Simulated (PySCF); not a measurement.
## Two-photon absorption: `FC(F)(F)[SiH2][SiH3]`, CH5F3Si2

Geometry:
| atom | x (Å) | y (Å) | z (Å) |
| --- | --- | --- | --- |
| F1 | -1.639 | -0.010 | 1.575 |
| C2 | -1.660 | 0.197 | 0.244 |
| F3 | -1.674 | 1.531 | 0.061 |
| F4 | -2.839 | -0.269 | -0.202 |
| Si5 | -0.151 | -0.637 | -0.639 |
| Si6 | 1.826 | 0.272 | 0.218 |
| H7 | -0.323 | -0.365 | -2.088 |
| H8 | -0.274 | -2.092 | -0.375 |
| H9 | 2.978 | -0.369 | -0.468 |
| H10 | 1.852 | 1.735 | -0.031 |
| H11 | 1.908 | 0.007 | 1.677 |

Method: TDDFT CAM-B3LYP/def2-TZVPD excited states, vertical, gas phase (PySCF). Geometry: PBE0-D3(BJ)/def2-TZVP.

Question: Give the one- and two-photon strengths of the lowest singlets.

Answer: δ for parallel linear polarisation; σ at the peak of a Lorentzian of half width 0.1 eV, single beam; Ω is circular over linear.
```tsv
state	E (eV)	f	photon λ (nm)	δ (au)	σ (GM)	Ω	main
S1	7.20	0.030	344	5.62	0.11	0.52	HOMO→LUMO 0.68, HOMO→LUMO+2 0.16
S2	7.57	0.022	327	0.16	0.00	1.50	HOMO→LUMO+3 0.91
S3	7.91	0.018	313	29	0.67	0.31	HOMO→LUMO+1 0.83, HOMO→LUMO 0.10
S4	8.14	0.319	305	29.9	0.73	0.81	HOMO→LUMO+2 0.52, HOMO→LUMO 0.16
S5	8.25	0.036	301	2.4	0.06	1.06	HOMO→LUMO+4 0.80, HOMO→LUMO+2 0.09
S6	8.43	0.001	294	1.22	0.03	1.49	HOMO→LUMO+5 0.88
```

Among these, the strongest one-photon state is S4, the strongest two-photon state S4, with a dipole change of 1.6 D (relaxed, norm of the difference vector).

Timing: the PySCF run behind this (11 atoms in its input) took 70 s of wall time on one thread of Arm Neoverse V1. The host was shared, so the time is rough.
